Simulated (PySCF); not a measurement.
Mean harmonic wavenumber (cm⁻¹) of eight compounds of closed-shell metals: PBE-D3(BJ) beside B3LYP-D3(BJ), computed with PySCF for isolated molecules in the bases named; differences from unrounded values. The eight are the first of their class met in an unordered collection, after screening for sound electronic states; none was chosen by its value. Each level has its own optimised geometry.

```json
[
 {"molecule": "Al(Cl)(OH)2(OH2) (AlClH4O3), SMILES O.[Cl][Al]([OH])[OH] (of its parts, which are bonded in the computed structure), neutral, multiplicity 1", "basis": "def2-SVP", "B3LYP-D3(BJ)": "1136"},
 {"molecule": "Al(H)2(Cl)(MeCN) (C2H5AlClN), SMILES N#CC.[Cl][AlH2] (of its parts, which are bonded in the computed structure), neutral, multiplicity 1", "basis": "def2-SVP", "B3LYP-D3(BJ)": "1143"},
 {"molecule": "Al(F)(H)(iPr) (C3H8AlF), SMILES C[CH](C)[AlH][F]", "basis": "def2-SVP", "B3LYP-D3(BJ)": "1350"},
 {"molecule": "Ga(Br)(OH)(NH2) (BrGaH₃NO), SMILES [NH2][Ga]([OH])[Br]", "basis": "def2-SVP", "B3LYP-D3(BJ)": "1146"},
 {"molecule": "Al(H)(Cl)2(MeCN) (C2H4AlCl2N), SMILES CC#N.[Cl][AlH][Cl] (of its parts, which are bonded in the computed structure), neutral, multiplicity 1", "basis": "def2-SVP", "B3LYP-D3(BJ)": "1050"},
 {"molecule": "Al(All)(H)2 (C3H7Al), SMILES C=C[CH2][AlH2]", "basis": "def2-SVP", "B3LYP-D3(BJ)": "1351"},
 {"molecule": "Al(OH)3(NH3) (AlH6NO3), SMILES N.[OH][Al]([OH])[OH] (of its parts, which are bonded in the computed structure), neutral, multiplicity 1", "basis": "def2-SVP", "B3LYP-D3(BJ)": "1278"},
 {"molecule": "Al₂H₄O₄, SMILES [OH][Al]([OH])[Al]([OH])[OH]", "basis": "def2-SVP", "B3LYP-D3(BJ)": "999"}
]
```

Task: Estimate the PBE-D3(BJ) values and say how PBE-D3(BJ) differs from B3LYP-D3(BJ) over the set. (The exact figures need the calculation; the answer reports its results.)

Result: 
| molecule | PBE-D3(BJ) | difference |
|---|---|---|
| Al(Cl)(OH)2(OH2) (AlClH4O3), SMILES O.[Cl][Al]([OH])[OH] (of its parts, which are bonded in the computed structure), neutral, multiplicity 1 | 1102 | -34 |
| Al(H)2(Cl)(MeCN) (C2H5AlClN), SMILES N#CC.[Cl][AlH2] (of its parts, which are bonded in the computed structure), neutral, multiplicity 1 | 1109 | -34 |
| Al(F)(H)(iPr) (C3H8AlF), SMILES C[CH](C)[AlH][F] | 1315 | -35 |
| Ga(Br)(OH)(NH2) (BrGaH₃NO), SMILES [NH2][Ga]([OH])[Br] | 1128 | -18 |
| Al(H)(Cl)2(MeCN) (C2H4AlCl2N), SMILES CC#N.[Cl][AlH][Cl] (of its parts, which are bonded in the computed structure), neutral, multiplicity 1 | 1020 | -30 |
| Al(All)(H)2 (C3H7Al), SMILES C=C[CH2][AlH2] | 1315 | -37 |
| Al(OH)3(NH3) (AlH6NO3), SMILES N.[OH][Al]([OH])[OH] (of its parts, which are bonded in the computed structure), neutral, multiplicity 1 | 1245 | -33 |
| Al₂H₄O₄, SMILES [OH][Al]([OH])[Al]([OH])[OH] | 972 | -27 |
PBE-D3(BJ) lies below B3LYP-D3(BJ) in 8 and above it in 0 of the eight; the mean signed difference is -31 and the largest -37 cm⁻¹.
